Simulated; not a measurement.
Polarisabilities and homonuclear dispersion coefficients (atomic units). Calculated with a radial shooting solver on a logarithmic mesh with Libxc functionals: scalar-relativistic Kohn-Sham, exchange-only LDA, spin-polarised, spherical densities, finite nucleus; Fermi nuclear charge, rms radius of each element as measured or else 0.836 A^(1/3) + 0.57 fm. Response by self-consistent Sternheimer equations with the Hartree and adiabatic exchange-only LDA kernel, the relativistic mass of each level held fixed and spin-orbit coupling left out. For heavy and open-shell atoms this level of theory can miss by tens of per cent. "Uncoupled" leaves out the induced potential. Quadrupole and octupole values are given only where no p, d or f shell is open.

\begin{tabular}{lrrrrrrrr}
species & configuration & alpha1 (bohr^3) & alpha1, uncoupled & alpha2 (bohr^5) & alpha3 (bohr^7) & C6 & C8 & recommended alpha1 \\ \hline
Hg & [Hg] & 36.20 & 74.13 & 290.3 & 5114 & 355.7 & 14700 & 33.91 +/- 0.34 \\
Tl+ & [Hg] & 20.01 & 40.62 & 97.31 & 1069 & 162.4 & 4283 & - \\
Pb2+ & [Hg] & 13.24 & 26.21 & 46.70 & 381.7 & 92.46 & 1820 & - \\
Bi3+ & [Hg] & 9.536 & 18.42 & 26.48 & 173.8 & 58.72 & 927.6 & - \\
Po4+ & [Hg] & 7.233 & 13.67 & 16.57 & 91.25 & - & - & - \\
At5+ & [Hg] & 5.682 & 10.53 & 11.08 & 52.67 & 28.44 & 323.2 & - \\
Rn6+ & [Hg] & 4.580 & 8.349 & 7.761 & 32.55 & 20.98 & 209.0 & - \\
Fr7+ & [Hg] & 3.764 & 6.760 & 5.634 & 21.18 & 15.91 & 140.9 & - \\
Ra8+ & [Hg] & 3.142 & 5.569 & 4.205 & 14.36 & 12.32 & 98.06 & - \\
\end{tabular}

Recommended values: Schwerdtfeger and Nagle, table of static dipole polarisabilities (2023 update), measured or computed.

Cost: 9 timed runs behind this took 2.9 to 3.5 s of wall time each (median 3.2 s), on one thread (processor not recorded).
